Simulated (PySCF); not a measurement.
Stepwise substitution at one centre (In N(CH3)2-H). Gas-phase values, no solvent. One relaxed conformer stands for each flexible species; it need not be the lowest. Strings in code marks are SMILES.

The HOMO–LUMO gap from two functionals at the same geometries (CAM-B3LYP-D3(BJ)/def2-SVP), both in PySCF: PBE-D3(BJ)/def2-TZVP and CAM-B3LYP-D3(BJ)/def2-TZVP. 

```tsv
species	CAM-B3LYP-D3(BJ)/def2-TZVP (eV)
0 of 3 N(CH3)2 replaced by H	7.40
1 of 3 N(CH3)2 replaced by H (`C[N](C)[InH][N](C)C` (C–N–In–N torsion -170°, N–In–N–C torsion 9°))	6.99
2 of 3 N(CH3)2 replaced by H (`C[N](C)[InH2]`)	6.81
3 of 3 N(CH3)2 replaced by H	8.42
```

Task: What does PBE-D3(BJ)/def2-TZVP give for each?

Result: 
- 0 of 3 N(CH3)2 replaced by H: 2.82
- 1 of 3 N(CH3)2 replaced by H (`C[N](C)[InH][N](C)C` (C–N–In–N torsion -170°, N–In–N–C torsion 9°)): 3.07
- 2 of 3 N(CH3)2 replaced by H (`C[N](C)[InH2]`): 2.94
- 3 of 3 N(CH3)2 replaced by H: 4.35
Over these rows, drawn at random from the members with no instability flagged (it was tested for open shells, ions and some series alone), PBE minus CAM-B3LYP-D3(BJ): mean -4.11 eV, from -4.59 eV to -3.86 eV.
